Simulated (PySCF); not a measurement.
## How methods differ on the ionisation energy of At⁺

At⁺ [Xe] 4f14 5d10 6s2 6p4 (3P) → At²⁺ [Xe] 4f14 5d10 6s2 6p3 (4S), as a difference of total energies. Computed with PySCF 2.14 in aug-cc-pVTZ-PP with one added diffuse shell each of d, f type with ECP60MDF (6s5p5d3f, 67 functions), with a scalar-relativistic core potential. Correlated levels: valence: 5s2 5p6 5d10 frozen. The calculations carry no spin-orbit coupling.

```json
{"method": "UHF", "ionisation energy (eV)": "16.642", "difference from reference (eV)": "-1.238"}
{"method": "LDA", "ionisation energy (eV)": "18.059", "difference from reference (eV)": "+0.179"}
{"method": "PBE", "ionisation energy (eV)": "17.720", "difference from reference (eV)": "-0.160"}
{"method": "PBE0", "ionisation energy (eV)": "17.721", "difference from reference (eV)": "-0.159"}
{"method": "r2SCAN", "ionisation energy (eV)": "17.667", "difference from reference (eV)": "-0.213"}
{"method": "r2SCAN0", "ionisation energy (eV)": "17.702", "difference from reference (eV)": "-0.178"}
{"method": "BHandHLYP", "ionisation energy (eV)": "17.757", "difference from reference (eV)": "-0.123"}
{"method": "M06-2X", "ionisation energy (eV)": "17.542", "difference from reference (eV)": "-0.338"}
{"method": "TPSSh", "ionisation energy (eV)": "17.700", "difference from reference (eV)": "-0.180"}
{"method": "MP2 (valence)", "ionisation energy (eV)": "17.260", "difference from reference (eV)": "-0.620"}
{"method": "SCS-MP2 (valence)", "ionisation energy (eV)": "17.319", "difference from reference (eV)": "-0.561"}
```

Reference: 17.88 ± 0.02 eV (semi-empirical (NIST evaluation); NIST Atomic Spectra Database, ionization energies).

Spin-orbit coupling is strong in these open shells (close to jj coupling). The scalar numbers leave it out and a first-order estimate fails, so it can dominate the gap to the real levels.

Errors of the correlated levels include the incompleteness of this basis and the frozen core.
